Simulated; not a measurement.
All-electron atom: Bk in [Rn] 5f9 7s2. All-electron calculation, Dirac Kohn-Sham, BLYP, spin-unpolarised, spherical densities, point nucleus; open shells fill j = l - 1/2 first. Program: a radial shooting solver on a logarithmic mesh with Libxc functionals.

Spin-orbit splittings of the eigenvalues, e(l+1/2) - e(l-1/2), with zeta = 2 splitting/(2l+1) and mean radii in bohr:

| shell | occ. | splitting (eV) | zeta (eV) | <r> j=l-1/2 | <r> j=l+1/2 |
|---|---|---|---|---|---|
| 2p | 6 | 5004 | 3336 | 0.04175 | 0.05270 |
| 3p | 6 | 1169 | 779.4 | 0.1270 | 0.1467 |
| 3d | 10 | 229.4 | 91.75 | 0.1260 | 0.1317 |
| 4p | 6 | 312.9 | 208.6 | 0.2909 | 0.3288 |
| 4d | 10 | 56.34 | 22.54 | 0.3234 | 0.3344 |
| 4f | 14 | 15.33 | 4.379 | 0.3190 | 0.3243 |
| 5p | 6 | 78.77 | 52.51 | 0.6218 | 0.7023 |
| 5d | 10 | 11.69 | 4.677 | 0.7744 | 0.8025 |
| 5f | 9 | 1.438 | 0.4108 | 1.236 | 1.298 |
| 6p | 6 | 12.06 | 8.043 | 1.494 | 1.775 |

Time and hardware: the calculation behind this took 0.31 s on one thread (processor not recorded).
